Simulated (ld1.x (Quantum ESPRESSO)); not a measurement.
Pseudopotential generation for polonium (Po): TM, PBE, fully relativistic.

* Element: Po (Z = 84)
* Generator: ld1.x (Quantum ESPRESSO) 7.5
* Type: norm-conserving Troullier–Martins (Kleinman–Bylander form)
* Functional: PBE
* Relativity: fully relativistic
* Frozen core: [Xe] 4f14 5d10
* Valence charge: 6
* Reference configuration: 6s2 6p3 (charge +1)
* Partial waves: 6s (bound): rc 1.45 bohr; 6p (bound): rc 1.95 bohr
* Local potential: all-electron potential smoothed inside 1.70 bohr (lloc = -1)
* Core correction: Bessel-smoothed model core inside 0.90 bohr

Open shells are filled in proportion to 2j + 1 (rel_dist='average').

All-electron outer shells of the reference configuration (PBE, scalar-relativistic, ld1.x):

```
shell  level (eV)  outermost node (bohr)  outermost maximum (bohr)
   6s      -24.98                   0.96                      1.77
   6p      -12.97                   1.10                      2.24
```

(1) Estimate the cutoffs (Ry, on a coarse ladder) from which the occupation-weighted sum of valence levels, in a spherical-Bessel basis at the reference potential, stays within 10 and 1 mRy of its value at 400 Ry.

(2) What does a ghost test show?

(3) Which valence shell sets the plane-wave cutoff?

## Answers

(1) 60 Ry and 160 Ry.

(2) Ghost states, extra bound levels that the all-electron valence spectrum of the same l lacks: s at -68.4 eV, d at -23.0 eV, p3/2 at -11.7 eV. A true bound ghost makes a file unfit for plane-wave use. The logarithmic derivative shows an extra or strongly shifted pseudo pole above the reference energy (p1/2 near 0.30 Ry).

(3) 6s: its level needs 120 Ry to come within 1 mRy, against 30 Ry for 6p.

7 of 7 tests not solved or not reliable. Not counted: 6s0 6p6 (solver errors, printed error -155 eV); 6s2 6p4.3 (solver errors, printed error -155 eV); 6s1 6p5 (solver errors, printed error -139 eV); 4 more.

Cost: the calculation behind this needed 2.6 s (wall time) on one thread (processor not recorded).
